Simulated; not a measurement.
Geometry optimisation, UKS PBE-D4/STO-3G.

Input file:

```yaml
crystal:
  periodic: [false, false, false]
  atoms:
    - { symbol: "N", position_ang: [-1.01585, 0.86527, 0.30649] }
    - { symbol: B, position_ang: [-0.08581, 0.06314, 0.02256] }
    - { symbol: C, position_ang: [0.98491, -0.84949, -0.2632] }
    - { symbol: O, position_ang: [1.86435, -1.59152, -0.51901] }
    - { symbol: H, position_ang: [-1.7476, 1.5126, 0.45317] }
magnetization:
  spin_polarized: true
  initial_magnetization: 1
basis:
  gaussian: { orbitals: STO-3G }
hamiltonian:
  xc: pbe
  dispersion: d4
relax:
  f_tol: 0.02
  max_steps: 40
```

Run as:

```bash
$ dft run input.yaml --threads 1 --pin off --max-ram 2048MiB --backend cpu --events-out ev --progress --plain --runs-dir out
```

Question: Where does it end, and by what steps?

Answer: The forces met the threshold. Limits of this set-up: minimal basis. After 17 steps the energy has fallen by 0.413 eV; N1 moved furthest, 0.24 Å.

```csv
step,energy less start (eV),largest force component (eV/Å),accepted
0,0.0000,5.465,yes
1,-0.2826,0.165,yes
2,-0.2835,0.096,yes
3,-0.2853,0.120,yes
4,-0.2888,0.172,yes
5,-0.3013,0.237,yes
6,-0.3177,0.417,yes
7,-0.1862,3.737,no
8,-0.3767,1.210,yes
9,-0.4107,0.106,yes
10,-0.4114,0.117,yes
11,-0.4121,0.082,yes
12,-0.4123,0.060,yes
13,-0.4125,0.026,yes
14,-0.4126,0.024,yes
15,-0.4061,0.579,no
16,-0.4126,0.038,no
17,-0.4127,0.005,yes
```

```xyz
5
Properties=species:S:1:pos:R:3
N -1.028 0.793 0.537
B -0.097 0.097 -0.015
C 0.969 -0.889 -0.103
O 1.862 -1.543 -0.666
H -1.707 1.542 0.247
```

Whether the end is a true minimum wasn't checked by a vibrational analysis.

The run took 42 s on 1 thread of Arm Neoverse V1 (shared host), peak memory 0.14 GiB.
